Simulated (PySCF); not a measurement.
Two-component Hartree-Fock for Mt⁷¹⁺ (meitnerium, charge +71)

Start: [Kr] 4d2; 4d3/2 filled at m_j = +1/2, +3/2. Calculated with PySCF 2.14 in an even-tempered Gaussian basis (15 s from 15 bohr⁻², ratio 2.8; 14 p from 19 bohr⁻², ratio 2.8; 9 d from 19 bohr⁻², ratio 2.8; 3 f from 69 bohr⁻², ratio 3): generalised Hartree-Fock with the X2C-1e Hamiltonian and a Gaussian nucleus; one run each with spin-orbit coupling (SO) switched off, then screened by Boettger's factors.

| spinor shell | electrons | ε, spin-free (eV) | ε, screened SO (eV) | weight of nominal j (screened SO) | rms radius, screened SO (bohr) |
| --- | --- | --- | --- | --- | --- |
| 1s1/2 | 2 | -183359.9 | -183096.0 | 1.000 | 0.0114 |
| 2s1/2 | 2 | -40726.2 | -40636.2 | 1.000 | 0.0467 |
| 2p1/2 | 2 | -32451.1 | -39586.0 | 1.000 | 0.0383 |
| 2p3/2 | 4 | -32451.1 | -30303.3 | 1.000 | 0.0503 |
| 3s1/2 | 2 | -14160.6 | -14127.6 | 1.000 | 0.120 |
| 3p1/2 | 2 | -11892.0 | -13655.2 | 1.000 | 0.112 |
| 3p3/2 | 4 | -11892.0 | -11328.8 | 1.000 | 0.134 |
| 3d3/2 | 4 | -10407.1 | -10648.2 | 1.000 | 0.115 |
| 3d5/2 | 6 | -10407.1 | -10223.3 | 1.000 | 0.120 |
| 4s1/2 | 2 | -6648.1 | -6636.1 | 1.000 | 0.250 |
| 4p1/2 | 2 | -5835.8 | -6438.3 | 1.000 | 0.242 |
| 4p3/2 | 4 | -5835.8 | -5638.6 | 1.000 | 0.274 |
| 4d3/2 | 2 | -5276.1 | -5356.2 | 1.000 | 0.260 |

| quantity | spin-free | screened SO |
| --- | --- | --- |
| E (hartree) | -39008.99565 | -39312.66270 |
| M_J | 2 | 2 |
| ⟨J²⟩ | 8.000 | 6.001 |
| ⟨L²⟩ | 12.000 | 10.427 |
| ⟨S²⟩ | 2.000 | 1.961 |

Each row is a mean over spinors that exchange with the open shell spreads, by up to 29.116 eV (4p1/2).

Breit and QED terms are absent; they matter most for the inner s and p1/2 levels.

Densities and radii are taken from the X2C orbitals without a picture-change correction, which distorts them close to the nucleus.

Without spin-orbit coupling the j labels of p, d and f shells carry no meaning; the spin-free column gives the mean over the occupied spinors of each nl shell, and its ⟨J²⟩ belongs to a mixture of degenerate components.

Of two timed runs behind this, the shorter took 5.5 s of wall time and the longer 12 s, on one thread of AMD EPYC 9R45. The hosts were shared with other jobs, which can slow a run. Work shared with other runs, such as the integrals, isn't counted.
